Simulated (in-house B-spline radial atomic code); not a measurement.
## Ionising Lr²⁺ with different functionals

Computed with an all-electron radial atomic-structure program (B-spline basis): four-component Dirac-Coulomb Hamiltonian, Fermi nucleus of rms radius 5.94651 fm, spin-restricted, spherical fractional occupations for the functionals, and exact exchange of hybrids averaged over the configuration. The ionisation energy is the difference of two self-consistent energies, [Rn] 5f14 7s1 → [Rn] 5f14, without Breit or QED terms; ε is the level of the shell that loses the electron (mean over j).

```csv
method,rung,ΔSCF (eV),-ε(7s) (eV)
B3LYP,global hybrid,22.02,19.12
wB97X,range-separated hybrid,21.42,21.35
CAM-B3LYP,range-separated hybrid,22.03,20.48
LC-wPBE,range-separated hybrid,21.48,21.20
```

Task: Among the functionals, which spreads more, the ΔSCF values or the orbital energies?

Result: The orbital energies: ΔSCF values span about 0.61 eV and the orbital energies 2.24 eV.

Task: How do they compare with the NIST value?

Result: NIST lists 21.80 eV ± 0.04 (tabulated theory, ground level to ground level). Errors run from -0.38 to +0.23 eV; B3LYP is closest (+0.22 eV), though others lie within the uncertainty of it, and part of that can be cancellation, since the calculations leave out Breit-QED terms, spin polarisation.

Run times: 4 timed runs behind this took 5.9 to 31 s of wall time each, on one thread (processor not recorded).
